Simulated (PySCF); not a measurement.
Spectra and structures to be paired. Level of theory: TDDFT wB97X-D/def2-SVPD, vertical, gas phase, core orbitals frozen in the response, def2 core potentials past Kr in PySCF. Geometries: PBE0-D3(BJ)/def2-SVP; one conformer of each isolated species. Triplets are in the Tamm–Dancoff approximation. Atoms past krypton carry core potentials; spin–orbit coupling is left out.

A. `C=[CH][Tc](=[O])(=[O])=[O]`
B. `O=C=NC1CC1`
C. `N(C(C)C)[SiH3]`
D. `C[C@H]1CC[N]([GeH3])C1`

Lowest singlet levels (six at most, fewer where fewer were computed) with oscillator strengths:

1. 217 nm (f 0.003); 196 nm (f 0.064); 185 nm (f 0.002); 177 nm (f 0.026); 172 nm (f 0.003); 169 nm (f 0.021); T1 5.50 eV
2. 197 nm (f 0.001); 172 nm (f 0.013); 167 nm (f 0.002); 157 nm (f 0.002); 155 nm (f 0.030); 154 nm (f 0.000); T1 6.01 eV
3. 202 nm (f 0.008); 174 nm (f 0.006); 172 nm (f 0.019); 166 nm (f 0.008); 162 nm (f 0.044); 155 nm (f 0.007); T1 5.95 eV
4. 313 nm (f 0.002); 311 nm (f 0.000); 288 nm (f 0.000); 281 nm (f 0.035); 276 nm (f 0.000); 271 nm (f 0.002); T1 3.40 eV

Question: Match each spectrum to its molecule.

Answer: 1 = D, 2 = B, 3 = C, 4 = A.
- A: S1 at 3.97 eV, HOMO-2→LUMO (69%), HOMO-3→LUMO+1 (11%), HOMO-4→LUMO (9%); for S1 the Löwdin share of technetium is at most 3% in HOMO-2 and 46% in LUMO; HOMO -10.90 and LUMO -2.05 eV.
- B: S1 at 6.30 eV, HOMO→LUMO (56%), HOMO→LUMO+1 (24%), HOMO→LUMO+4 (13%); Löwdin shares by element: HOMO nitrogen 29%, carbon 26% or more, oxygen 19% (atoms not listed hold the other 26%); LUMO carbon 48% or more, oxygen 12%, nitrogen 10% (atoms not listed hold the other 29%); HOMO -9.38 and LUMO 2.03 eV; point group Cs, 1 of its 6 listed states under f = 0.0005.
- C: S1 at 6.15 eV, HOMO→LUMO (79%), HOMO→LUMO+1 (10%); Löwdin shares by element: HOMO nitrogen 54%, carbon 16% or more, silicon 11% (atoms not listed hold the other 19%); LUMO silicon 26%, carbon 18% or more, hydrogen 9% or more (atoms not listed hold the other 47%); HOMO -8.59 and LUMO 2.06 eV.
- D: S1 at 5.73 eV, HOMO→LUMO (51%), HOMO→LUMO+1 (43%); Löwdin shares by element: HOMO nitrogen 56%, carbon 14% or more, germanium 8% (atoms not listed hold the other 22%); LUMO germanium 44%, hydrogen 22% or more (atoms not listed hold the other 34%); HOMO -8.06 and LUMO 1.87 eV.

Run times: 4 timed runs behind this (TDDFT wB97X-D/def2-SVPD; inputs of 9 to 20 atoms) took 33 s to 4.5 min of wall time each, on one thread of various Arm Neoverse processors (where recorded). Some hosts were shared with other jobs.
